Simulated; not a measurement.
Hs I, configuration [Rn] 5f14 6d5.75 7s2 7p0.25 (fractional occupations, a model configuration). Calculated with a radial shooting solver on a logarithmic mesh with Libxc functionals: scalar-relativistic Kohn-Sham, B86b exchange with PBE correlation, spin-polarised, spherical densities, finite nucleus; open shells are filled with parallel spins first (spin-orbit coupling, left out, can overturn this in heavy ions); Fermi nuclear charge, rms radius 5.97 fm (estimated from 0.836 A^(1/3) + 0.57 fm).

Unscreened Slater integrals over Kohn-Sham orbitals (hartree). They are taken over the spin-up orbitals.

F0(7p,7p): 0.19626
F2(7p,7p): 0.10156
F0(7p,6d): 0.24743
F2(7p,6d): 0.079612
G1(7p,6d): 0.046511
G3(7p,6d): 0.033444
F0(7p,7s): 0.23724
G1(7p,7s): 0.10638
F0(7p,5f): 0.26264
F2(7p,5f): 0.027411
G2(7p,5f): 0.0059250
G4(7p,5f): 0.0052978
F0(6d,6d): 0.44619
F2(6d,6d): 0.23209
F4(6d,6d): 0.15317
F0(6d,7s): 0.37176
G2(6d,7s): 0.13915
F0(6d,5f): 0.56882
F2(6d,5f): 0.15976
F4(6d,5f): 0.078146
G1(6d,5f): 0.059062
G3(6d,5f): 0.050521
G5(6d,5f): 0.039981
F0(7s,7s): 0.33298
F0(7s,5f): 0.42704
G3(7s,5f): 0.017943
F0(5f,5f): 1.1257
F2(5f,5f): 0.56979
F4(5f,5f): 0.37781
F6(5f,5f): 0.27988

Derived for the open shells (J is the average intra-shell exchange parameter used in DFT+U). 6d: Racah B = F2/49 - 5 F4/441 = 0.003000 hartree, C = 35 F4/441 = 0.01216 hartree, C/B = 4.05, F4/F2 = 0.660, J = (F2 + F4)/14 = 0.02752 hartree. 7p: J = F2/5 = 0.02031 hartree.

Timing: the calculation behind this needed 0.42 s of wall time on one thread (processor not recorded).
